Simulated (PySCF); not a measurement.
C₃H₃NO₃SSe.
SMILES: `O=S(=O)(O)c1ncc[se]1`

The closed-shell SCF was solved with PySCF and density fitting under several settings on one GFN2-xTB geometry (grid level 2 and gas phase unless stated).

| settings | basis functions | SCF cycles | E (Eh) | HOMO (eV) | LUMO (eV) | dipole (D) |
| --- | --- | --- | --- | --- | --- | --- |
| PBE0/pcSseg-1 | 199 | 13 | -3195.0344 | -7.95 | -2.13 | 3.94 |
| PBE0/def2-SVPD | 241 | 13 | -3194.6733 | -7.96 | -2.21 | 4.07 |
| PW91/pcseg-1, level shift 0.1 Eh | 158 | 13 | -3195.8762 | -6.88 | -2.92 | 3.70 |
| PBE0/aug-cc-pVDZ | 251 | 13 | -3195.3809 | -7.87 | -2.13 | 4.00 |

Question: Estimate the rows for these settings: (1) PBE0/ANO-RCC-VDZP, fitting basis def2-universal-jkfit, energy threshold 1e-07 Eh; (2) PBE0/STO-3G; (3) LDA/ANO-RCC-VDZP, IEF-PCM methanol, start guess sap.

Answer: 
```tsv
settings	basis functions	SCF cycles	E (Eh)	HOMO (eV)	LUMO (eV)	dipole (D)
PBE0/ANO-RCC-VDZP, fitting basis def2-universal-jkfit, energy threshold 1e-07 Eh	158	10	-3176.6953	-7.86	-2.09	4.07
PBE0/STO-3G	65	14	-3158.8005	-4.06	1.13	2.58
LDA/ANO-RCC-VDZP, IEF-PCM methanol, start guess sap	158	19	-3169.5754	-6.73	-2.87	5.15
```

Question: Over all rows, what range does the HOMO–LUMO gap span?

Answer: From 3.86 eV (LDA/ANO-RCC-VDZP, IEF-PCM methanol, start guess sap) to 5.82 eV (PBE0/pcSseg-1). The functional of the narrowest has no exact exchange, that of the widest 25 % exact exchange.

Question: And the dipole moment?

Answer: From 2.58 D (PBE0/STO-3G) to 5.15 D (LDA/ANO-RCC-VDZP, IEF-PCM methanol, start guess sap); the largest is 2.00 times the smallest, and the median is 4.00 D.

Question: Compare two rows with the functional PBE0: PBE0/pcSseg-1 and PBE0/def2-SVPD. Which energy is lower, and by how much?

Answer: PBE0/pcSseg-1 (199 functions) lies 0.3611 Eh or 227 kcal/mol below PBE0/def2-SVPD (241 functions). The smaller set gives the lower energy; the two sets aren't nested, so the variational bound doesn't order them by size.

Cycle counts include a coarse-grid stage where the run had one. ANO-RCC sets were contracted for a scalar-relativistic Hamiltonian, but ran non-relativistically here. One conformer (not necessarily the lowest) at the GFN2-xTB geometry, without vibrations or thermal averaging.

Conformer computed: `[O:1]=[S:2](=[O:3])([OH:4])[c:5]1[n:6][cH:7][cH:8][se:9]1`: O1–S2–C5–N6 50°, H–O4–S2–O1 -17°.

Time and hardware: 7 timed runs behind this (inputs of 12 atoms) took 6.5 to 61 s of wall time each (median 45 s), on one thread of Arm Neoverse V1. Among them: PBE0/pcSseg-1 NMR shielding, 33 s; PW91/pcseg-1 NMR shielding, 35 s; LDA/ANO-RCC-VDZP NMR shielding, 45 s; TDDFT PBE0/def2-SVPD, 52 s; TDDFT PBE0/ANO-RCC-VDZP, 54 s; TDDFT PBE0/aug-cc-pVDZ, 61 s. This isn't a like-for-like benchmark. The hosts were shared, so the times are rough.
